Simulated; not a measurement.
Consider the hydrogenolysis of a C–F bond: `BC(F)CO` + H₂ → `BCCO` + H–F.

Gas-phase electronic energies from the program, PBE0-D4/def2-TZVP geometries. CCSD(T)/CBS is the MP2 limit (def2-TZVPP, def2-QZVPP) plus CCSD(T) − MP2 in def2-TZVPP, frozen cores. This one scheme is used for every species. DFT in def2-TZVPP. B3LYP here is the variant with VWN-RPA as its local correlation; programs differ in this. One conformer a species, not always the lowest. Close contacts that the SMILES don't draw, and that count in the energies: O···B 1.75 Å in `BC(F)CO`.

```json
{"level": "LDA (SPW92)", "ΔE (kJ/mol)": "-62.4"}
{"level": "PBE-D4", "ΔE (kJ/mol)": "-79.6"}
{"level": "B3LYP-D4", "ΔE (kJ/mol)": "-92.5"}
{"level": "r2SCAN", "ΔE (kJ/mol)": "-84.3"}
{"level": "BHLYP", "ΔE (kJ/mol)": "-105.4"}
{"level": "LC-ωPBE", "ΔE (kJ/mol)": "-88.2"}
{"level": "HF/def2-SVP", "ΔE (kJ/mol)": "-113.1"}
{"level": "HF/def2-QZVPP", "ΔE (kJ/mol)": "-127.8"}
```

(1) What does CCSD(T)/CBS give? (An estimate is asked.)

Largest T1 diagnostic among the species: 0.011.

## Answers

(1) Computed: -102.1 kJ/mol. The listed levels differ from it by 39.7, 22.5, 9.6, 17.8, -3.3, 13.9, -11.0, -25.7 kJ/mol.

From BLYP to BHLYP (50 % exact exchange), in def2-TZVPP and without D4, ΔE moves by −15.1 kJ/mol. Leaving LDA and LC-ωPBE aside and taking each functional with its dispersion term where it has one, the values, not all of them listed here, spread over 22.9 kJ/mol, from BHLYP-D4 to PBE-D4. LDA lies +19.9 kJ/mol from PBE without D4.

CCSD(T)/CBS has its own doubt, a few kJ/mol and more with outer-core shells, so smaller differences from it don't rank the levels.

Wall times of runs on species here (2 to 11 atoms): CCSD(T)/def2-QZVPP single point (2 runs), 0.15 to 0.75 s each on 2 threads; PBE-D4/def2-TZVPP single point (4 runs), 0.1 to 2.4 s each on 2 to 4 threads; PBE0-D4/def2-TZVP relaxation (4 runs), 0.15 to 28 s each on 2 to 4 threads; PBE0-D4/def2-TZVP vibrational analysis (4 runs), 0.15 s to 2.1 min each on 2 to 4 threads. They ran on Arm Neoverse V1 or Intel Xeon 6975P-C (where recorded). Some hosts were shared, and the program was a development build.
